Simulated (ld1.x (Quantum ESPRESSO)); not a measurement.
**Logarithmic derivatives: Pb, TM**

| Quantity | Value |
| --- | --- |
| Element | lead |
| Generator | ld1.x (Quantum ESPRESSO) 7.5 |
| Type | norm-conserving Troullier–Martins (Kleinman–Bylander form) |
| Functional | PBE |
| Relativity | scalar-relativistic |
| Frozen core | [Xe] 4f14 |
| Valence charge | 14 |
| Reference configuration | 5d10 6s2 6p1.75 (charge +0.25) |
| Partial waves | 6s (bound): rc 1.70 bohr; 6p (bound): rc 2.45 bohr; 5d (bound): rc 1.75 bohr |
| Local potential | all-electron potential smoothed inside 1.50 bohr (lloc = -1) |
| Core correction | none |

The phase is arctan(r·u′/u) with u = r·R(r), unwrapped; energies in Ry, scanned from -4 to 5 Ry. A pole is an energy at which the radial function vanishes at the test radius. The pseudo phase is shifted by a multiple of π to meet the all-electron one at the reference energy, and phase errors are pseudo minus all-electron; the curves can meet again beyond the range given. Levels narrower than the energy grid can be missing from the lists of poles.

Task: For each channel, where are the poles, and over which energies does the pseudopotential scatter like the atom?

Result:

```csv
channel,radius (bohr),reference energy (Ry),"poles, all-electron","poles, pseudo",unbroken range about the reference energy with phases within 0.05 rad,phase error 1 Ry above the reference energy (rad)
s,2.65,-1.01,0.23,0.21,below 2.1,-0.003
p,2.65,-0.37,1.93,"-3.13, 1.87",-3.1 to 3.8,-0.002
d,2.65,-1.69,"-1.55, 4.70",-1.55,below 0.8,+0.004
```

Note: ghost states, extra bound levels that the all-electron valence spectrum of the same l lacks: d at -701.9 eV, s at -126.0 eV, p at -42.8 eV. A true bound ghost makes a file unfit for plane-wave use.

Phases in the p channel:

| E (Ry) | all-electron | pseudo |
| --- | --- | --- |
| -4.00 | 1.357 | 4.492 |
| -3.52 | 1.338 | 4.468 |
| -3.04 | 1.312 | 1.346 |
| -2.56 | 1.278 | 1.283 |
| -2.08 | 1.227 | 1.229 |
| -1.60 | 1.143 | 1.144 |
| -1.12 | 0.977 | 0.977 |
| -0.64 | 0.539 | 0.538 |
| -0.16 | -0.513 | -0.514 |
| 0.32 | -1.152 | -1.153 |
| 0.80 | -1.377 | -1.379 |
| 1.28 | -1.485 | -1.489 |
| 1.76 | -1.552 | -1.558 |
| 2.24 | -1.601 | -1.611 |
| 2.72 | -1.643 | -1.658 |
| 3.20 | -1.684 | -1.709 |
| 3.68 | -1.730 | -1.775 |
| 4.16 | -1.790 | -1.882 |
| 4.64 | -1.878 | -2.119 |

Cost: the calculation behind this needed 2.4 s (wall time) on one thread (processor not recorded).
